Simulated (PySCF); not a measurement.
PySCF input file for boron oxyfluoride anion (BFO), SMILES O=BF (connectivity only; charge and spin as stated), charge -1, multiplicity 2, PBE/def2-TZVPD. Coordinates come from a PBE0-D3(BJ)/def2-TZVPD optimisation. The multiplicity is an assumed one; other spin states were not compared.

```python
import numpy as np
from pyscf import gto, scf, dft, lo
from pyscf.data import radii
from pyscf.prop.polarizability import uks as pol

mol = gto.M(
    atom='''
    F     0.10318064   -1.17321249    0.00000000
    B    -0.39513686    0.11121250    0.00000000
    O     0.13088231    1.25035624    0.00000000
    ''',
    basis='def2-TZVPD',
    charge=-1,
    spin=1,
    max_memory=1600,
    verbose=4,
)
mf = dft.UKS(mol, xc='pbe').density_fit(auxbasis='def2-universal-jkfit')
mf.grids.level = 3
mf.conv_tol = 1e-10
mf.max_cycle = 100
mf.kernel()
fine, coarse = mf.grids, dft.Grids(mol).set(level=1).build(with_non0tab=True)
for _ in range(3):  # follow internal instabilities
    mf.grids = coarse
    mo, _, stable, _ = mf.stability(return_status=True, nroots=4)
    mf.grids = fine
    if stable:
        break
    mf.kernel(mf.make_rdm1(mo, mf.mo_occ))
mf.analyze()

# [left out here: the lines that compute and print the populations, bond orders and multipoles]
```

Output:

```
PySCF version 2.14.0

[INPUT] verbose = 4
[INPUT] num. atoms = 3
[INPUT] num. electrons = 23
[INPUT] charge = -1
[INPUT] spin (= nelec alpha-beta = 2S) = 1
[INPUT] symmetry False subgroup None
[INPUT] Mole.unit = angstrom
[INPUT] Symbol           X                Y                Z      unit          X                Y                Z       unit  Magmom
[INPUT]  1 F      0.103180640000  -1.173212490000   0.000000000000 AA    0.194983150957  -2.217050292019   0.000000000000 Bohr   0.0
[INPUT]  2 B     -0.395136860000   0.111212500000   0.000000000000 AA   -0.746700447121   0.210161166628   0.000000000000 Bohr   0.0
[INPUT]  3 O      0.130882310000   1.250356240000   0.000000000000 AA    0.247331720450   2.362830851741   0.000000000000 Bohr   0.0

nuclear repulsion = 49.8742931611367
number of shells = 41
number of NR pGTOs = 162
number of NR cGTOs = 117
basis = def2-TZVPD
ecp = {}


******** <class 'pyscf.df.df_jk.DFUKS'> ********
method = DFUKS
initial guess = minao
damping factor = 0
level_shift factor = 0
DIIS = <class 'pyscf.scf.diis.CDIIS'>
diis_start_cycle = 1
diis_space = 8
diis_damp = 0
SCF conv_tol = 1e-10
SCF conv_tol_grad = None
SCF max_cycles = 100
direct_scf = False
number electrons alpha = 12  beta = 11
XC library pyscf.dft.libxc version 7.1.2
    S. Lehtola, C. Steigemann, M. J. T. Oliveira, and M. A. L. Marques,  SoftwareX 7, 1–5 (2018)
XC functionals = pbe
    J. P. Perdew, K. Burke, and M. Ernzerhof,  Phys. Rev. Lett. 77, 3865 (1996)
    J. P. Perdew, K. Burke, and M. Ernzerhof,  Phys. Rev. Lett. 78, 1396 (1997)
    J. P. Perdew, K. Burke, and M. Ernzerhof,  Phys. Rev. Lett. 77, 3865 (1996)
    J. P. Perdew, K. Burke, and M. Ernzerhof,  Phys. Rev. Lett. 78, 1396 (1997)
radial grids:
    Treutler-Ahlrichs [JCP 102, 346 (1995); DOI:10.1063/1.469408] (M4) radial grids

becke partition: Becke, JCP 88, 2547 (1988); DOI:10.1063/1.454033
pruning grids: <function nwchem_prune>
grids dens level: 3
symmetrized grids: False
[...]
MO #109 energy= 7.41046848433414   | 7.41784795589409   occ= 0 | 0
MO #110 energy= 8.53204582457812   | 8.53615477663675   occ= 0 | 0
MO #111 energy= 8.54020050367389   | 8.5442789916063    occ= 0 | 0
MO #112 energy= 8.79978866408381   | 8.80460973026435   occ= 0 | 0
MO #113 energy= 8.89412446741875   | 8.90255495809538   occ= 0 | 0
MO #114 energy= 9.02427784971879   | 9.02972045864267   occ= 0 | 0
MO #115 energy= 15.0433810761675   | 15.0547618498321   occ= 0 | 0
MO #116 energy= 43.7053211329532   | 43.7075892807579   occ= 0 | 0
MO #117 energy= 57.3169686112587   | 57.3195798092655   occ= 0 | 0

To work with the spin densities directly, `use mulliken_meta_spin()` only printing them here.

 ** Mulliken spin pop alpha/beta on meta-lowdin orthogonal AOs **
 ** Mulliken Spin Density (per AO)  **
spin_pop of  0 F 1s       -0.00000
spin_pop of  0 F 2s        0.01158
spin_pop of  0 F 3s        0.00046
spin_pop of  0 F 4s        0.00657
spin_pop of  0 F 5s        0.01459
spin_pop of  0 F 6s        0.01044
spin_pop of  0 F 2px       0.03387
spin_pop of  0 F 2py       0.01125
spin_pop of  0 F 2pz      -0.00323
spin_pop of  0 F 3px       0.00088
spin_pop of  0 F 3py       0.00134
spin_pop of  0 F 3pz       0.00013
spin_pop of  0 F 4px       0.00163
spin_pop of  0 F 4py       0.00090
spin_pop of  0 F 4pz      -0.00002
spin_pop of  0 F 5px       0.00219
spin_pop of  0 F 5py       0.00078
spin_pop of  0 F 5pz      -0.00000
spin_pop of  0 F 3dxy      0.00027
spin_pop of  0 F 3dyz     -0.00000
spin_pop of  0 F 3dz^2     0.00016
spin_pop of  0 F 3dxz      0.00000
spin_pop of  0 F 3dx2-y2    0.00038
spin_pop of  0 F 4dxy      0.00041
spin_pop of  0 F 4dyz     -0.00000
spin_pop of  0 F 4dz^2     0.00015
spin_pop of  0 F 4dxz     -0.00001
spin_pop of  0 F 4dx2-y2    0.00045
spin_pop of  0 F 5dxy      0.00016
spin_pop of  0 F 5dyz      0.00000
spin_pop of  0 F 5dz^2     0.00003
spin_pop of  0 F 5dxz     -0.00002
spin_pop of  0 F 5dx2-y2    0.00046
spin_pop of  0 F 4f-3      0.00000
spin_pop of  0 F 4f-2      0.00000
spin_pop of  0 F 4f-1      0.00001
spin_pop of  0 F 4f+0      0.00000
spin_pop of  0 F 4f+1      0.00000
spin_pop of  0 F 4f+2     -0.00000
spin_pop of  0 F 4f+3      0.00003
spin_pop of  1 B 1s        0.00008
spin_pop of  1 B 2s        0.36150
spin_pop of  1 B 3s        0.05389
spin_pop of  1 B 4s        0.01034
spin_pop of  1 B 5s        0.02417
spin_pop of  1 B 6s        0.03693
spin_pop of  1 B 2px       0.23295
spin_pop of  1 B 2py       0.01685
spin_pop of  1 B 2pz       0.02786
spin_pop of  1 B 3px       0.00503
spin_pop of  1 B 3py       0.00067
spin_pop of  1 B 3pz      -0.00015
spin_pop of  1 B 4px       0.00232
spin_pop of  1 B 4py       0.00077
spin_pop of  1 B 4pz      -0.00004
spin_pop of  1 B 3dxy      0.00049
spin_pop of  1 B 3dyz      0.00002
spin_pop of  1 B 3dz^2     0.00004
spin_pop of  1 B 3dxz     -0.00053
spin_pop of  1 B 3dx2-y2    0.00472
spin_pop of  1 B 4dxy      0.00009
spin_pop of  1 B 4dyz     -0.00000
spin_pop of  1 B 4dz^2     0.00005
spin_pop of  1 B 4dxz      0.00001
spin_pop of  1 B 4dx2-y2    0.00183
spin_pop of  1 B 5dxy      0.00050
spin_pop of  1 B 5dyz      0.00001
spin_pop of  1 B 5dz^2     0.00036
spin_pop of  1 B 5dxz     -0.00001
spin_pop of  1 B 5dx2-y2    0.00904
spin_pop of  1 B 4f-3     -0.00003
spin_pop of  1 B 4f-2     -0.00000
spin_pop of  1 B 4f-1      0.00002
spin_pop of  1 B 4f+0      0.00000
spin_pop of  1 B 4f+1      0.00001
spin_pop of  1 B 4f+2     -0.00005
spin_pop of  1 B 4f+3      0.00003
spin_pop of  2 O 1s       -0.00000
spin_pop of  2 O 2s        0.00247
spin_pop of  2 O 3s        0.00250
spin_pop of  2 O 4s        0.00807
spin_pop of  2 O 5s        0.01672
spin_pop of  2 O 6s        0.00821
spin_pop of  2 O 2px       0.08120
spin_pop of  2 O 2py      -0.00191
spin_pop of  2 O 2pz      -0.02384
spin_pop of  2 O 3px       0.00144
spin_pop of  2 O 3py      -0.00004
spin_pop of  2 O 3pz      -0.00001
spin_pop of  2 O 4px       0.00301
spin_pop of  2 O 4py       0.00414
spin_pop of  2 O 4pz       0.00000
spin_pop of  2 O 5px       0.00310
spin_pop of  2 O 5py       0.00422
spin_pop of  2 O 5pz      -0.00001
spin_pop of  2 O 3dxy      0.00114
spin_pop of  2 O 3dyz     -0.00005
spin_pop of  2 O 3dz^2     0.00048
spin_pop of  2 O 3dxz      0.00000
spin_pop of  2 O 3dx2-y2    0.00023
spin_pop of  2 O 4dxy      0.00062
spin_pop of  2 O 4dyz      0.00000
spin_pop of  2 O 4dz^2     0.00049
spin_pop of  2 O 4dxz      0.00000
spin_pop of  2 O 4dx2-y2    0.00067
spin_pop of  2 O 5dxy     -0.00004
spin_pop of  2 O 5dyz     -0.00004
spin_pop of  2 O 5dz^2     0.00033
spin_pop of  2 O 5dxz     -0.00002
spin_pop of  2 O 5dx2-y2    0.00124
spin_pop of  2 O 4f-3      0.00000
spin_pop of  2 O 4f-2     -0.00000
spin_pop of  2 O 4f-1      0.00002
spin_pop of  2 O 4f+0      0.00000
spin_pop of  2 O 4f+1      0.00001
spin_pop of  2 O 4f+2     -0.00001
spin_pop of  2 O 4f+3      0.00005
 ** Mulliken Spin Density (per atom)  **
spin density of  0 F =      0.09583
spin density of  1 B =      0.78977
spin density of  2 O =      0.11441
 ** Mulliken pop alpha/beta on meta-lowdin orthogonal AOs **
 ** Mulliken pop       alpha | beta **
pop of  0 F 1s        0.99998 | 0.99998
pop of  0 F 2s        0.90727 | 0.89570
pop of  0 F 3s        0.00237 | 0.00191
pop of  0 F 4s        0.00710 | 0.00054
pop of  0 F 5s        0.01477 | 0.00018
pop of  0 F 6s        0.01055 | 0.00010
pop of  0 F 2px       0.95450 | 0.92063
pop of  0 F 2py       0.89014 | 0.87889
pop of  0 F 2pz       0.93859 | 0.94182
pop of  0 F 3px       0.00180 | 0.00092
pop of  0 F 3py       0.00197 | 0.00064
pop of  0 F 3pz       0.00127 | 0.00113
pop of  0 F 4px       0.00178 | 0.00015
pop of  0 F 4py       0.00127 | 0.00037
pop of  0 F 4pz       0.00008 | 0.00010
pop of  0 F 5px       0.00238 | 0.00019
pop of  0 F 5py       0.00137 | 0.00059
pop of  0 F 5pz       0.00023 | 0.00023
pop of  0 F 3dxy      0.00112 | 0.00085
pop of  0 F 3dyz      0.00037 | 0.00037
pop of  0 F 3dz^2     0.00063 | 0.00047
pop of  0 F 3dxz      0.00007 | 0.00006
pop of  0 F 3dx2-y2    0.00138 | 0.00100
pop of  0 F 4dxy      0.00063 | 0.00022
pop of  0 F 4dyz      0.00001 | 0.00001
pop of  0 F 4dz^2     0.00034 | 0.00019
pop of  0 F 4dxz      0.00002 | 0.00003
pop of  0 F 4dx2-y2    0.00074 | 0.00029
pop of  0 F 5dxy      0.00031 | 0.00015
pop of  0 F 5dyz      0.00009 | 0.00008
pop of  0 F 5dz^2     0.00012 | 0.00009
pop of  0 F 5dxz      0.00003 | 0.00005
pop of  0 F 5dx2-y2    0.00056 | 0.00010
pop of  0 F 4f-3      0.00004 | 0.00003
pop of  0 F 4f-2      0.00001 | 0.00001
pop of  0 F 4f-1      0.00004 | 0.00003
pop of  0 F 4f+0      0.00001 | 0.00001
pop of  0 F 4f+1      0.00001 | 0.00001
pop of  0 F 4f+2      0.00001 | 0.00001
pop of  0 F 4f+3      0.00009 | 0.00006
pop of  1 B 1s        0.99981 | 0.99973
pop of  1 B 2s        0.62714 | 0.26563
pop of  1 B 3s        0.05773 | 0.00384
pop of  1 B 4s        0.01051 | 0.00017
pop of  1 B 5s        0.02451 | 0.00033
pop of  1 B 6s        0.03698 | 0.00004
pop of  1 B 2px       0.48080 | 0.24785
pop of  1 B 2py       0.30314 | 0.28630
pop of  1 B 2pz       0.28799 | 0.26013
pop of  1 B 3px       0.00762 | 0.00258
pop of  1 B 3py       0.01246 | 0.01180
pop of  1 B 3pz       0.00112 | 0.00128
pop of  1 B 4px       0.00284 | 0.00052
pop of  1 B 4py       0.00214 | 0.00137
pop of  1 B 4pz       0.00020 | 0.00024
pop of  1 B 3dxy      0.00240 | 0.00190
pop of  1 B 3dyz      0.00297 | 0.00295
pop of  1 B 3dz^2     0.00035 | 0.00031
pop of  1 B 3dxz      0.00031 | 0.00083
pop of  1 B 3dx2-y2    0.00629 | 0.00157
pop of  1 B 4dxy      0.00013 | 0.00003
pop of  1 B 4dyz      0.00001 | 0.00001
pop of  1 B 4dz^2     0.00010 | 0.00005
pop of  1 B 4dxz      0.00002 | 0.00001
pop of  1 B 4dx2-y2    0.00201 | 0.00019
pop of  1 B 5dxy      0.00084 | 0.00035
pop of  1 B 5dyz      0.00039 | 0.00037
pop of  1 B 5dz^2     0.00042 | 0.00006
pop of  1 B 5dxz      0.00000 | 0.00001
pop of  1 B 5dx2-y2    0.00918 | 0.00014
pop of  1 B 4f-3      0.00029 | 0.00031
pop of  1 B 4f-2      0.00000 | 0.00001
pop of  1 B 4f-1      0.00023 | 0.00021
pop of  1 B 4f+0      0.00012 | 0.00011
pop of  1 B 4f+1      0.00006 | 0.00005
pop of  1 B 4f+2      0.00009 | 0.00014
pop of  1 B 4f+3      0.00045 | 0.00042
pop of  2 O 1s        0.99997 | 0.99997
pop of  2 O 2s        0.82804 | 0.82557
pop of  2 O 3s        0.00631 | 0.00381
pop of  2 O 4s        0.00896 | 0.00089
pop of  2 O 5s        0.01698 | 0.00025
pop of  2 O 6s        0.00834 | 0.00013
pop of  2 O 2px       0.85614 | 0.77494
pop of  2 O 2py       0.85224 | 0.85415
pop of  2 O 2pz       0.76383 | 0.78767
pop of  2 O 3px       0.00249 | 0.00105
pop of  2 O 3py       0.00158 | 0.00162
pop of  2 O 3pz       0.00083 | 0.00084
pop of  2 O 4px       0.00307 | 0.00006
pop of  2 O 4py       0.00445 | 0.00031
pop of  2 O 4pz       0.00001 | 0.00001
pop of  2 O 5px       0.00317 | 0.00006
pop of  2 O 5py       0.00461 | 0.00038
pop of  2 O 5pz       0.00002 | 0.00003
pop of  2 O 3dxy      0.00308 | 0.00194
pop of  2 O 3dyz      0.00069 | 0.00074
pop of  2 O 3dz^2     0.00151 | 0.00103
pop of  2 O 3dxz      0.00014 | 0.00014
pop of  2 O 3dx2-y2    0.00218 | 0.00195
pop of  2 O 4dxy      0.00093 | 0.00031
pop of  2 O 4dyz      0.00001 | 0.00001
pop of  2 O 4dz^2     0.00067 | 0.00018
pop of  2 O 4dxz      0.00003 | 0.00002
pop of  2 O 4dx2-y2    0.00094 | 0.00027
pop of  2 O 5dxy      0.00023 | 0.00027
pop of  2 O 5dyz      0.00032 | 0.00036
pop of  2 O 5dz^2     0.00036 | 0.00003
pop of  2 O 5dxz      0.00007 | 0.00008
pop of  2 O 5dx2-y2    0.00154 | 0.00030
pop of  2 O 4f-3      0.00009 | 0.00009
pop of  2 O 4f-2      0.00003 | 0.00003
pop of  2 O 4f-1      0.00013 | 0.00011
pop of  2 O 4f+0      0.00003 | 0.00002
pop of  2 O 4f+1      0.00004 | 0.00002
pop of  2 O 4f+2      0.00002 | 0.00002
pop of  2 O 4f+3      0.00029 | 0.00024
In total            12.00000 | 11.00000
 [note: PySCF takes these on meta-Lowdin orbitals]
 ** Mulliken atomic charges   ( Nelec_alpha | Nelec_beta ) **
charge of  0F =     -0.39219  (     4.74401      4.64818 )
charge of  1B =      0.02647  (     2.88165      2.09188 )
charge of  2O =     -0.63428  (     4.37434      4.25994 )

WARN: System has nonzero charge -1; the dipole moment is origin-dependent.
Location of origin: [0. 0. 0.]

Dipole moment(X, Y, Z, Debye):  1.41904, -1.81145, -0.00000
Mulliken charges [-0.2899 -0.2255 -0.4847] spin [0.0093 0.8914 0.0993]
lowdin charges [ 0.0217 -0.9458 -0.0759] spin [0.1316 0.7221 0.1463]
meta_lowdin charges [-0.3922  0.0265 -0.6343] spin [0.0958 0.7898 0.1144]
bond order F1-B2: Mayer 0.957, Wiberg (Lowdin) 2.203
bond order F1-O3: Mayer 0.006, Wiberg (Lowdin) 0.451
bond order B2-O3: Mayer 1.994, Wiberg (Lowdin) 3.070
dipole / D [ 1.419  -1.8115 -0.    ] traceless quadrupole (Buckingham) / D A [[-0.5063 -0.9769  0.    ]
 [-0.9769 -4.7331 -0.    ]
 [ 0.     -0.      5.2394]]
ESP charges [-0.092  -0.5462 -0.3618]
Isotropic polarizability 78.568902088
Polarizability anisotropy 23.0125704687
```

The run converged. The highest occupied α orbital lies at +0.068 hartree, so at this level the extra electron is not bound and is held in place by the finite basis. The polarizability (in bohr³), multipoles and populations therefore depend on how diffuse the basis is.
